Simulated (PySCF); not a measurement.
# A single-point calculation

Ra(OH)2 (singlet). PySCF 2.14.0, RKS PBE0, Ra CRENBL with ECP78, O def2-SVP, H def2-SVP; non-relativistic Hamiltonian with scalar-relativistic core potentials where named; density fitting; no spin-orbit coupling. Purpose: singlet excitations, Tamm-Dancoff PBE0.

```python
mol = gto.M(atom='''
Ra     0.38510    -1.14390     0.07777
O     -0.03449     0.23406     1.92905
H     -0.27690     0.99366     2.46169
O     -0.03449    -0.02918    -1.94298
H     -0.27690     0.65134    -2.57353''',
    basis={'Ra': 'CRENBL', 'O': 'def2-SVP', 'H': 'def2-SVP'},
    ecp={'Ra': 'CRENBL'},
    charge=0, spin=0)
mf = dft.RKS(mol, xc='PBE0')
mf.grids.atom_grid = (50, 194)
mf = mf.density_fit()  # fitting sets: Ra AutoAux, O def2-universal-JKFIT, H def2-universal-JKFIT
mf.conv_tol = 1e-08; mf.max_cycle = 55
mf.kernel(dm0)  # dm0: converged density of the relaxed state
td = mf.TDA(); td.nstates = 8; td.kernel()
```

Run from Python with OMP_NUM_THREADS=2; the lines above give its settings. Where DIIS fails, smearing, a level shift and second-order steps follow.
It took 8.5 s on 2 threads of Intel(R) Xeon(R) Platinum 8488C (Sapphire Rapids), on a shared host, from an already converged density.

(1) Where do the frontier levels lie, over both spins?

(2) What are the Mulliken charges and spins?

(3) Which singlet excitations follow (Tamm-Dancoff, 8 states)?

The geometry was relaxed with PBE0 (Ra CRENBL with ECP78, O def2-SVP, H def2-SVP).

Results:

(1) HOMO -6.05 eV, LUMO -1.26 eV. 

(2) 
```tsv
atom	charge (e)	spin (e)
Ra1	1.061	0.000
O2	-0.681	0.000
H3	0.151	0.000
O4	-0.681	0.000
H5	0.151	0.000
```

(3) 
```tsv
state	eV	oscillator strength
1	3.80	0.0207
2	3.83	0.0017
3	3.83	0.0311
4	3.95	0.0000
5	5.08	0.0051
6	5.11	0.0001
7	5.11	0.0040
8	5.18	0.0656
```
Functionals without range separation put charge-transfer states too low; the basis has no diffuse functions.
